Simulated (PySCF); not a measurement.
Intended: phosphoric acid (H$_{3}$O$_{4}$P), singlet, at a GFN2-xTB geometry, MP2/STO-3G in PySCF.

Here is a job for PySCF.
```python
from pyscf import gto, scf, mp

mol = gto.M(
    atom='''
O 
P  1 1.587799
O  2 1.464590 1 115.410522
O  2 1.587799 3 115.410522 1 -120.000000
O  2 1.587799 3 115.410522 4 -120.000000
H  1 0.954897 2 109.399747 3 36.331598
H  4 0.954897 2 109.399747 3 36.331598
H  5 0.954897 2 109.399747 3 36.331599
''',
    basis='sto-3g',
    verbose=3,
)

mf = scf.RHF(mol)
mf.max_cycle = 2
mf.kernel()

pt = mp.MP2(mf)
pt.kernel()
print('E(MP2) = %.10f' % pt.e_tot)
mf.analyze()
```

Output, abridged:

```
E(SCS-RMP2) = -634.075361025341  E_corr = -0.204802315366038
E(MP2) = -634.0708672501
**** MO energy ****
MO #1   energy= -79.5225606571188  occ= 2
MO #2   energy= -20.10990609485    occ= 2
MO #3   energy= -20.1096415698251  occ= 2
MO #4   energy= -20.1096415696877  occ= 2
MO #5   energy= -19.6794958589777  occ= 2
MO #6   energy= -7.73915322224176  occ= 2
MO #7   energy= -5.57003458436492  occ= 2
MO #8   energy= -5.5700345843431   occ= 2
MO #9   energy= -5.56638780368421  occ= 2
MO #10  energy= -1.39191001780614  occ= 2
MO #11  energy= -1.29344494820511  occ= 2
MO #12  energy= -1.29344494808913  occ= 2
MO #13  energy= -1.1083465980934   occ= 2
MO #14  energy= -0.790729497104962 occ= 2
MO #15  energy= -0.652636372182393 occ= 2
MO #16  energy= -0.65263637152582  occ= 2
MO #17  energy= -0.49517129363443  occ= 2
MO #18  energy= -0.476452459904583 occ= 2
MO #19  energy= -0.476452459499277 occ= 2
MO #20  energy= -0.388876532239422 occ= 2
MO #21  energy= -0.379949474337004 occ= 2
MO #22  energy= -0.379949473913501 occ= 2
MO #23  energy= -0.249715362569688 occ= 2
MO #24  energy= -0.153644868195529 occ= 2
MO #25  energy= -0.153644868148571 occ= 2
MO #26  energy= 0.431496131346184  occ= 0
MO #27  energy= 0.499409290492325  occ= 0
MO #28  energy= 0.49940929080047   occ= 0
MO #29  energy= 0.642313531412362  occ= 0
MO #30  energy= 0.65385156916014   occ= 0
MO #31  energy= 0.653851569442995  occ= 0
MO #32  energy= 0.772504087767603  occ= 0
 ** Mulliken atomic charges  **
charge of    0O =     -0.38287
charge of    1P =      1.09039
charge of    2O =     -0.44977
charge of    3O =     -0.38287
charge of    4O =     -0.38287
charge of    5H =      0.16933
charge of    6H =      0.16933
charge of    7H =      0.16933
Dipole moment(X, Y, Z, Debye):  0.51424, -0.00000,  1.08247
```

### Question
Find the mistake and give the fix.

### Answer
The correlated step ran on an unconverged SCF. The run doesn't converge: `SCF not converged.`. Mend: converge the SCF first.
```diff
 mf = scf.RHF(mol)
-mf.max_cycle = 2
 mf.kernel()
```
The mended run converges to -634.07014 Eh.
